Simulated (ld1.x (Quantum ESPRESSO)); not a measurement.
## What the settings do to the PAW potential of Np

Base potential:

ld1.x (Quantum ESPRESSO) 7.5 input, shortened:

```
&input
   title='Np', zed=93., rel=2, dft='REVPBE', iswitch=3,
   config='[Rn] 5f4 6d1 7s1 7p0', rel_dist='average'
 /
 &inputp
   pseudotype=3, lpaw=.true., tm=.true., lloc=-1, rcloc=2.05,
   nlcc=.true., new_core_ps=.true., rcore=0.60,
   which_augfun='PSQ', rmatch_augfun_nc=.true.
 /
8
6S  1  0   2.00   0.00  1.85  2.15  0.0
7S  2  0   1.00   0.00  1.85  2.15  0.0
6P  2  1   6.00   0.00  2.25  2.50  0.0
7P  3  1   0.00   0.00  2.25  2.50  0.0
5D  3  2  10.00   0.00  1.10  1.20  0.0
6D  4  2   1.00   0.00  1.10  1.20  0.0
5F  4  3   4.00   0.00  1.60  1.80  0.0
5F  4  3   0.00   1.50  1.60  1.80  0.0
 &test
   configts(1)='5d10 5f4 6s2 6p6 6d1 7s1 7p0'
 /
```

Open shells are filled in proportion to 2j + 1 (rel_dist='average').

Cutoffs, loose and tight: the cutoffs (Ry, on a coarse ladder) from which the occupation-weighted sum of valence levels, in a spherical-Bessel basis at the reference potential, stays within 10 and 1 mRy of its value at 400 Ry. They do not see the model core or the augmentation charge, which bear on the density cutoff. Test errors are all-electron minus pseudo excitation energies from the reference, over the configurations 5d10 5f4 6s2 6p6 6d1 7s2 7p0; 5d10 5f4 6s2 6p6 6d1 7s0 7p0; 5d10 5f4 6s2 6p6 6d0 7s0 7p0; 5d10 5f4 6s2 6p6 6d1 7s1 7p1; 5d10 5f4 6s2 6p6 6d2 7s1 7p0; 5d10 5f5 6s2 6p6 6d0 7s2 7p0; 5d10 5f5 6s2 6p6 6d0 7s1 7p0. A dash means not determined; rows that change the core or the reference have their own tests. The largest error is taken over the tests solved by every variant that gives reliable tests at all: 5d10 5f4 6s2 6p6 6d0 7s0 7p0; 5d10 5f4 6s2 6p6 6d1 7s0 7p0; 5d10 5f4 6s2 6p6 6d1 7s2 7p0.

Cutoffs are not given where the Bessel-basis levels miss the radial ones by over 6 mRy, ghosts where they miss by over 20 mRy; a channel whose overlap is not positive is not tested.

| change | outcome | bound ghosts | largest test error (meV) |
| --- | --- | --- | --- |
| base | generated | not determined | -17 |
| all radii but the core radius scaled by about 0.78 (s 1.66, p 1.94, d 0.94, f 1.40 bohr, rcut 1.44/1.74/0.86/1.24); local potential all-electron potential smoothed inside 1.60 bohr (lloc = -1) | generated | not determined | test run stopped at test 1 of 7 (negative rho) |
| all radii but the core radius scaled by about 0.81 (s 1.74, p 2.02, d 0.98, f 1.46 bohr, rcut 1.50/1.82/0.88/1.30); local potential all-electron potential smoothed inside 1.66 bohr (lloc = -1) | generated | not determined | +0.8 |
| all radii but the core radius scaled by about 0.90 (s 1.92, p 2.24, d 1.08, f 1.62 bohr, rcut 1.66/2.02/0.98/1.44); local potential all-electron potential smoothed inside 1.84 bohr (lloc = -1) | generated | not determined | -10 |
| all radii but the core radius scaled by about 1.04 (s 2.24, p 2.60, d 1.24, f 1.88 bohr, rcut 1.92/2.34/1.14/1.66); local potential all-electron potential smoothed inside 2.14 bohr (lloc = -1) | generated | not determined | test run stopped at test 1 of 7 (negative rho) |
| all radii but the core radius scaled by about 1.17 (s 2.52, p 2.92, d 1.40, f 2.10 bohr, rcut 2.16/2.64/1.28/1.88); local potential all-electron potential smoothed inside 2.40 bohr (lloc = -1) | generated | not determined | +12 |
| all radii but the core radius scaled by about 1.24 (s 2.66, p 3.10, d 1.48, f 2.22 bohr, rcut 2.28/2.78/1.36/1.98); local potential all-electron potential smoothed inside 2.54 bohr (lloc = -1) | generated | not determined | +21 |
| all radii but the core radius scaled by about 1.30 (s 2.78, p 3.24, d 1.56, f 2.34 bohr, rcut 2.40/2.92/1.42/2.08); local potential all-electron potential smoothed inside 2.66 bohr (lloc = -1) | generated | not determined | +16 |

Question: What comes out with this change to the base: all radii but the core radius scaled by about 1.39 (s 3.00, p 3.48, d 1.68, f 2.50 bohr, rcut 2.58/3.14/1.54/2.22); local potential all-electron potential smoothed inside 2.86 bohr (lloc = -1)?

Answer: outcome: failed: new_paw_hamiltonian: negative rho. Cause: the pseudo-density turned negative during the self-consistent test, most likely because a state had been found with a wrong node count and its wave set to zero before.

Question: What comes out with this change to the base: all radii but the core radius scaled by about 1.12 (s 2.42, p 2.80, d 1.34, f 2.02 bohr, rcut 2.08/2.52/1.24/1.80); local potential all-electron potential smoothed inside 2.30 bohr (lloc = -1)?

Answer: outcome: failed: find_q: problem finding q. Cause: no Bessel wave vectors were found for the pseudised augmentation function at its matching radius.

Reading the sweep of the scale of all radii but the core radius (base = 1) (base included, trends over the rows without a ghost): The generation fails at 1.12, 1.39.

Timing: 10 timed runs behind this (2 unconverged or failed) lasted 0.3 to 10 s of wall time each (median 5.2 s), on one thread (processor not recorded).
